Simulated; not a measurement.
Computed with an electronic-structure code on PBE0-D4/def2-TZVP structures; ΔE is electronic, products minus reactants. CCSD(T)/CBS is the MP2 limit (def2-TZVPP, def2-QZVPP) plus CCSD(T) − MP2 in def2-TZVPP, frozen cores. Functionals use def2-TZVPP. def2 core potentials past Kr. For Sn outer-core shells are correlated without core-valence functions, which leaves a few kJ/mol of doubt a bond. Each species was taken in one conformer, which may not be the lowest.

Reaction (substitution at a C–C bond): `CC1CCSC1` + `[OH][Sn]([OH])([F])[Cl]` → `C[O][Sn]([OH])([F])[Cl]` + `C1CCSC1`

Task: Is it downhill or uphill in electronic energy at CCSD(T)/CBS, and by how much? (Best estimate.)

Result: The calculation gave: Uphill: ΔE = +65.3 kJ/mol.

Task: What do these levels give: PBE-D4, ωB97X-V, MP2/def2-TZVPP, MP2/def2-QZVPP, HF/CBS(def2), CCSD/CBS(def2)? (Estimate.)

Result: The calculation gave: PBE-D4 60.2, ωB97X-V 60.4, MP2/def2-TZVPP 70.9, MP2/def2-QZVPP 71.2, HF/CBS(def2) 51.3, CCSD/CBS(def2) 64.4 kJ/mol.

Largest T1 diagnostic among the species: 0.014.

In def2-TZVPP, CCSD(T) changes the Hartree–Fock value by +12.7 kJ/mol (the triples alone add +0.9 kJ/mol) and MP2 changes it by +19.2 kJ/mol. The D4 term adds +3.0 kJ/mol with B3LYP and +1.7 kJ/mol with PBE0; it sums over pairs of atoms, weighted by their polarisabilities, and B3LYP, whose exchange is more repulsive, gets the larger term. From PBE to PBE0 (25 % exact exchange), in def2-TZVPP and without D4, ΔE moves by +3.4 kJ/mol.

B3LYP here is the variant with VWN-RPA as its local correlation; programs differ in this.

Wall times of runs on species here (7 to 16 atoms): PBE-D4/def2-TZVPP single point (4 runs), 1.8 to 3.4 s each on 2 to 4 threads, plus one NVIDIA H100 GPU for 2 of the runs; PBE0-D4/def2-TZVP vibrational analysis (3 runs), 88 s to 3.5 min each on 2 to 4 threads, plus one NVIDIA H100 GPU for one of the runs. They ran on AMD EPYC 7R13 or Arm Neoverse V2. The hosts and some GPUs were shared with other jobs. The program was a development build.
